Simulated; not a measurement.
Task: Spin polarisation of the 2s1 shell in C3+. Start: [He] 2s(up 0.5, down 0.5); electrons of 2s are moved from spin down to spin up, other shells keep equal spins. Calculated with a radial shooting solver on a logarithmic mesh with Libxc functionals: scalar-relativistic Kohn-Sham, r2SCAN, spin-polarised, spherical densities, finite nucleus; meta-GGA in the generalised Kohn-Sham scheme; Fermi nuclear charge, rms radius of each element as measured or else 0.836 A^(1/3) + 0.57 fm. Estimate the energy gained and the exchange splitting at a moment of 0.75 Bohr magnetons.

Result: At moment 0.75 the spin-polarisation energy is -0.891 eV and the 2s exchange splitting 5.019 eV, that is 6.691 eV per Bohr magneton; E = -I m^2/4 would give I = 6.338 eV.

Run times: of two timed runs behind this, the shorter took 0.11 s of wall time and the longer 0.13 s, on one thread (processor not recorded).
